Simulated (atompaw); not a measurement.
# Pseudopotential generation for polonium: PAW (atompaw), PBE, scalar-relativistic.

```
Element                 : polonium
Generator               : atompaw 4.2.0.5
Type                    : PAW
Functional              : PBE
Relativity              : scalar-relativistic
Frozen core             : [Xe] 4f14 5d10
Valence charge          : 6
Reference configuration : 6s2 6p4
Partial waves           : 6s (bound): rc 1.95 bohr; 6s channel at -0.1 Ry: rc 1.95 bohr; 6p (bound): rc 0.95 bohr; 6p channel at 0.05 Ry: rc 0.95 bohr
Local potential         : troulliermartins scheme with l = 2 at 0 Ry, radius 1.55 bohr
Core correction         : smooth core density matched at 1.90 bohr
Augmentation charge     : sinc compensation charge, radius 1.45 bohr; PAW radius 1.95 bohr; waves and projectors: custom polynom2 7 10 vanderbiltortho
```

Question: Does this generation succeed?

Answer: No. atompaw 4.2.0.5 stopped with "atompaw: The overlap operator has at least one negative eigenvalue!": the overlap operator built from these waves and projectors is not positive definite. The 6p radius of 0.95 bohr lies inside the outermost node of the all-electron wave at 1.11 bohr.

Timing: the atompaw run behind this lasted 6.5 s of wall time on one thread (processor not recorded).
